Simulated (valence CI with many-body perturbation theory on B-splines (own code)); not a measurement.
## Level structure of Mt96+

Level of theory: valence CI with perturbative core correlation (CI+MBPT): three valence electrons over a frozen Dirac-Fock core [Ne], radial functions for each j: 9 s, 9 p, 8 d, 6 f, 3 g, 1 h, with the one-electron correlation potential Σ1 (screened to all orders), the two-electron term Σ2, the three-electron term Σ3, Breit, model QED; selected single and double excitations, second order for the rest, scaled by the run's own slope (own B-spline code, finite nucleus).

The last digits are not significant, and no measured levels were compared; by estimate large intervals hold to a few tenths of a per cent, small ones and those within an open d or f shell to about a per cent.

Levels 1 to 34 of 34, with energies above the lowest level, (3s^2 3p1/2) J=1/2. "Leading %" is the weight of the configuration and term that name the level; weights of strongly mixed levels are sums over their largest components and can fall short, so below about 35 % the name and the second component can differ from the true leading terms, or belong to a minority configuration. In the jj column 3d3/2^4 stands for four electrons in 3d with j = 3/2. Lifetimes count E1, E2, E3, M1 and M2 decay at the calculated energies, and are blank where another channel may lead or the interval is too uncertain; long ones can be off by a factor of two.

```tsv
No.	Configuration	Term	J	E (× 10³ cm⁻¹)	Leading %	Leading jj	g	Lifetime
1	3s2.3p	2P°	1/2	0.00	100	3s^2 3p1/2 (100 %)	0.616	
2	3s.3p2	4P	1/2	2579.3	46	3s 3p1/2^2 (100 %)	1.983	9.53 ps
3	3s2.3p	2P°	3/2	20923	99	3s^2 3p3/2 (99 %)	1.301	6.90 ps
4	3s.3p2	4P	3/2	23049	84	3s 3p1/2 3p3/2 (98 %)	1.564	992 fs
5	3s.3p2	2D	5/2	23301	65	3s 3p1/2 3p3/2 (100 %)	1.298	19.0 ps
6	3s2.3d	2D	3/2	23481	34	3s 3p1/2 3p3/2 (65 %)	0.960	67.1 fs
7	3s.3p2	2P	1/2	23705	67	3s 3p1/2 3p3/2 (100 %)	1.298	7.01 fs
8	3s2.3d	2D	3/2	24132	63	3s^2 3d3/2 (63 %)	0.840	4.80 fs
9	3s.3p.3d	4F°	3/2	25800	67	3s 3p1/2 3d3/2 (94 %)	0.575	6.70 ps
10	3s.3p.3d	2F°	5/2	26075	38	3s 3p1/2 3d3/2 (100 %)	0.981	10.8 ps
11	3p3	2P°	3/2	26115	31	3p1/2^2 3p3/2 (62 %)	1.166	124 fs
12	3s.3p.3d	4D°	1/2	26482	52	3s 3p1/2 3d3/2 (100 %)	0.413	9.19 fs
13	3s.3p.3d	2P°	3/2	26690	21	3s 3p1/2 3d3/2 (69 %)	1.242	4.86 fs
14	3s2.3d	2D	5/2	27817	99	3s^2 3d5/2 (99 %)	1.171	378 fs
15	3p2.3d	2D	3/2	28897	44	3p1/2^2 3d3/2 (99 %)	0.764	2.44 ps
16	3s.3p.3d	4P°	5/2	29991	38	3s 3p1/2 3d5/2 (100 %)	1.335	388 fs
17	3s.3p.3d	2F°	7/2	30206	42	3s 3p1/2 3d5/2 (100 %)	1.206	435 fs
18	3s.3p.3d	2F°	5/2	30350	49	3s 3p1/2 3d5/2 (100 %)	1.015	399 fs
19	3s.3p.3d	2P°	3/2	30382	40	3s 3p1/2 3d5/2 (99 %)	1.113	207 fs
20	3p2.3d	2D	5/2	33046	37	3p1/2^2 3d5/2 (99 %)	1.171	388 fs
21	3s.3p2	4P	5/2	44120	65	3s 3p3/2^2 (100 %)	1.427	28.9 fs
22	3s.3p2	2S	1/2	44628	67	3s 3p3/2^2 (100 %)	1.939	9.54 fs
23	3s.3p2	2P	3/2	44721	57	3s 3p3/2^2 (100 %)	1.171	4.71 fs
24	3p3	2D°	5/2	46743	42	3s 3p3/2 3d3/2 (58 %)	1.189	25.7 fs
25	3p3	4S°	3/2	46896	33	3p1/2 3p3/2^2 (59 %)	1.399	11.1 fs
26	3s.3p.3d	4P°	1/2	47026	78	3s 3p3/2 3d3/2 (93 %)	2.118	11.7 fs
27	3s.3p.3d	4D°	3/2	47061	31	3s 3p3/2 3d3/2 (69 %)	1.220	5.58 fs
28	3s.3p.3d	2F°	7/2	47117	49	3s 3p3/2 3d3/2 (100 %)	1.175	12.6 fs
29	3p3	2P°	1/2	47149	63	3p1/2 3p3/2^2 (63 %)	0.603	8.93 fs
30	3p3	2D°	5/2	47196	35	3s 3p3/2 3d3/2 (64 %)	1.097	6.01 fs
31	3s.3p.3d	2D°	3/2	47554	53	3s 3p3/2 3d3/2 (90 %)	1.012	4.11 fs
32	3s.3p.3d	2F°	5/2	47692	47	3s 3p3/2 3d3/2 (77 %)	1.002	3.38 fs
33	3s.3p.3d	2P°	1/2	47821	48	3s 3p3/2 3d3/2 (70 %)	0.610	3.20 fs
34	3p2.3d	2F	5/2	49398	43	3p1/2 3p3/2 3d3/2 (86 %)	0.940	20.8 fs
```

The ionisation energy to 3s2 1S_0 of the next ion comes out as 18167 eV (NIST: 18200 ± 400 eV (theoretical)). All 34 levels together are meant to be complete up to 49456 × 10³ cm⁻¹.

Run time: the run behind this took 17 s of wall time on one thread of Arm Neoverse V1. The host was shared, so the time is rough.
